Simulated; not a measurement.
Delta-SCF ionisation energy (eV) across the periodic table, ions of charge +4 in their NIST ground configurations, period by period with the f blocks last; some elements are not shown. All-electron calculation, Dirac Kohn-Sham, BLYP, spin-unpolarised, spherical densities, finite nucleus; open shells fill j = l - 1/2 first; Fermi nuclear charge, rms radius of each element as measured or else 0.836 A^(1/3) + 0.57 fm. Program: a radial shooting solver on a logarithmic mesh with Libxc functionals.

C 400.18  N 97.374  O 114.30  F 113.84  Ne 124.87
Mg 146.30  Al 157.08  Si 167.87  P 65.406  S 73.335  Cl 67.206  Ar 73.754
K 79.903  Ca 86.358  Sc 92.833  Ti 99.341  V 65.255  Cr 68.407  Mn 71.469  Fe 74.451  Co 77.116  Ni 79.936  Cu 82.696  Zn 85.401  Ga 88.055  Ge 90.660  As 63.850  Se 68.787  Br 59.400  Kr 63.848
Rb 67.095  Sr 71.420  Zr 80.086  Nb 50.348  Mo 53.512  Tc 56.609  Ru 59.649  Rh 62.106  Pd 65.024  Ag 67.907  Cd 70.760  In 73.587  Sn 76.391  Sb 55.698  Te 59.259  I 51.257  Xe 54.604
Cs 55.771  Ba 58.966  Lu 68.113  Hf 68.536  Ta 48.093  W 50.595  Re 53.097  Os 55.588  Ir 56.495  Pt 58.907  Au 61.303  Hg 63.684  Tl 66.051  Pb 68.406  Bi 56.677  Po 59.699  At 50.622  Rn 53.505
Fr 50.512  Ra 53.159  Lr 62.341  Rf 63.538  Db 44.877  Sg 47.039  Bh 49.197  Hs 51.342
La 62.150  Ce 65.331  Pr 58.899  Nd 67.889  Pm 69.103  Sm 62.537  Eu 71.438  Gd 72.567  Tb 73.690  Dy 74.795  Ho 75.884  Er 76.961  Tm 78.026  Yb 79.081
Ac 55.784  Th 58.394  Pa 45.386  U 47.353  Np 49.218  Pu 50.998  Am 52.701  Cm 54.337  Bk 54.239  Cf 55.711  Es 57.130  Fm 58.500  Md 59.823  No 61.103

Spin polarisation and multiplet splitting are left out, so open shells lie too high by an amount that depends on their filling.

Timing: 202 timed runs behind this took 0.03 to 5.1 s of wall time each (median 0.17 s), on one thread (processor not recorded).
